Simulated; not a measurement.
All-electron atom: Po51+ in [Ar] 3d10 4s2 4p3 (the NIST ground configuration). All-electron calculation, scalar-relativistic Kohn-Sham, exchange-only LDA, spin-polarised, spherical densities, point nucleus; open shells are filled with parallel spins first (spin-orbit coupling, left out, can overturn this in heavy ions). Program: a radial shooting solver on a logarithmic mesh with Libxc functionals.

Radial electron density D(r) = 4 pi r^2 rho(r):

```
   r/bohr * D(r) (the largest magnitude, 156, reaches the edge; | marks zero)
0.0009576 |    *
 0.001217 |      *
 0.001547 |        *
 0.001967 |           *
 0.002481 |               *
 0.003154 |                    *
 0.004009 |                          *
 0.005097 |                               *
 0.006428 |                                    *
 0.008171 |                                        *
  0.01039 |                                         *
  0.01321 |                                       *
  0.01665 |                                     *
  0.02117 |                                    *
  0.02691 |                                        *
  0.03421 |                                               *
  0.04315 |                                                      *
  0.05485 |                                                     *
  0.06973 |                                             *
  0.08864 |                                        *
   0.1118 |                                             *
   0.1421 |                                               *
   0.1807 |                                   *
   0.2297 |                  *
   0.2896 |          *
   0.3682 |       *
   0.4681 |  *
    0.595 *
   0.7504 *
    0.954 *
```

D(r) has 3 maxima, at r = 0.0101, 0.0475, 0.133 bohr, and minima at 0.0200, 0.0872 bohr, inside which lie 1.88, 10.90 electrons.

Timing: the calculation behind this took 0.18 s of wall time on one thread (processor not recorded).
